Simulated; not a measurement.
Kr3+, configuration [Ar] 3d10 4s2 4p3.

All-electron calculation, Dirac Kohn-Sham, PBE, spin-unpolarised, spherical densities, finite nucleus; open shells fill j = l - 1/2 first; Fermi nuclear charge, rms radius 4.1884 fm. Program: a radial shooting solver on a logarithmic mesh with Libxc functionals.

Energy parts (Ry):
part                        energy
total                  -5575.34990
kinetic                 5725.81255
electron-nucleus      -13376.01376
Hartree                 2265.58543
exchange-correlation    -190.73412

Orbitals (lengths in bohr, moments of r in powers of bohr):
orbital  occ.  eigenvalue (Ry)     <r^2>
1s1/2       2        -1043.267  0.002318
2s1/2       2        -139.9545   0.03965
2p1/2       2        -126.7682   0.03039
2p3/2       4        -122.8110   0.03182
3s1/2       2        -22.34973    0.3228
3p1/2       2        -17.69123    0.3324
3p3/2       4        -17.10839    0.3454
3d3/2       4         -8.98864    0.3738
3d5/2       6         -8.89243    0.3789
4s1/2       2         -4.33518     2.431
4p1/2       2         -3.22120     3.090
4p3/2       1         -3.15571     3.190
4d3/2       0         -1.63221     6.286
4d5/2       0         -1.62605     6.335
5s1/2       0         -1.48958     12.61

The highest occupied level is 4p3/2 at -42.936 eV. Summed over all electrons, <r^2> = 20.96 bohr^2, which gives a Langevin (diamagnetic) susceptibility term of -16.6 x 10^-6 cm^3/mol. For comparison, the ionisation energy in NIST's Atomic Spectra Database is 50.9 eV (measured). In exact Kohn-Sham theory the highest level is minus the ionisation energy, but local and semilocal functionals leave it too shallow, through self-interaction and a potential that decays too fast; potentials with the right tail come closer.

Beside tabulated values, note that spin-unpolarised runs miss the spin-polarisation part of the exchange energy of open shells.

The run behind this took 0.1 s on one thread (processor not recorded).
